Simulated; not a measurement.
Born–Oppenheimer molecular dynamics of Cl$_{2}$H$_{4}$OSn (8 atoms, charge 0, multiplicity 1). It starts at the highest image of a converged band. Of that band: Neighbouring images differ by up to 1.3 eV, so the band resolves the path poorly. A vibrational analysis at the climbing image gives one clearly imaginary mode, 1351i cm⁻¹: a first-order saddle point.

The calculation used an electronic-structure code, RKS PBE0-D4/def2-SVP.

| Quantity | Value |
| --- | --- |
| ensemble | NVE (velocity Verlet) |
| time step | 0.5 fs |
| steps asked | 200 |
| starting velocities drawn for | 300 K |
| seed | 7446 |

First frame:

```xyz
8
Properties=species:S:1:pos:R:3
Sn 0.123 -0.299 -0.154
H 0.960 0.281 1.626
Cl 1.978 0.375 -1.395
H -1.143 0.823 0.052
Cl -0.875 -1.932 -1.545
O 0.641 -1.786 1.264
H 0.139 -2.577 1.512
H 0.873 -0.736 1.826
```

Question: How far do the bonds stretch over the last three quarters of this one trajectory? (Pairs bonded in most of those frames.)

Answer: 
```tsv
bond	mean (Å)	spread (Å)	shortest	longest
Sn1–Cl3	2.338	0.034	2.29	2.40
Sn1–H4	1.701	0.011	1.68	1.72
Sn1–Cl5	2.349	0.024	2.31	2.38
Sn1–O6	1.980	0.106	1.83	2.14
H2–H8	0.766	0.036	0.71	0.82
O6–H7	0.970	0.012	0.95	0.99
```

Mean temperature of the second half: 1281 K. The conserved energy stayed within 0.16 meV per atom of its start (net change 0.1 meV per atom), so the integration is sound. The kinetic energy rose, since the run started high on the potential surface and went downhill. It ends in pieces (Cl2H2OSn + H2), so much of that is their flight and rotation, not heat. A run of 0.1 ps of so small a system gives no equilibrium averages. The orbitals stay closed-shell, which can raise the energy where a bond breaks towards radicals; this wasn't checked here.

Time of the run: 7.5 min on 2 threads of Arm Neoverse V2, with other jobs on the host, peak memory 0.23 GiB.
